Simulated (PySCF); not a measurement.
## From orbital energies to the Hartree-Fock energy

System: methoxycarbonyl anion, CH₃OCO⁻ (an isomer of acetate), C₂H₃O₂, charge -1, singlet, geometry from GFN2-xTB. Level: HF/6-31G in PySCF. Sums are taken with unrounded values, so a last digit can differ.

Occupied orbital energies (Eh, each doubly occupied): -20.31907, -20.31079, -11.08984, -11.07236, -1.17629, -1.09598, -0.71675, -0.50811, -0.43648, -0.42208, -0.38910, -0.28939, -0.28649, -0.23592, -0.20018, -0.10423. One-electron energy -538.07830 Eh, nuclear repulsion 110.65902 Eh.

Problem. Work out the total energy, and say why twice the sum of orbital energies isn't the electronic energy.

Solution. Twice the sum of the occupied levels is -137.30613 Eh. It holds the one-electron energy once and the electron-electron energy twice, since each pair is counted from both sides: 2Σε = E1 + 2 E2. So E2 = (-137.30613 - (-538.07830))/2 = 200.38608 Eh, and E = E1 + E2 + E_nuc = -227.03320 Eh. PySCF's converged energy is -227.03320 Eh.
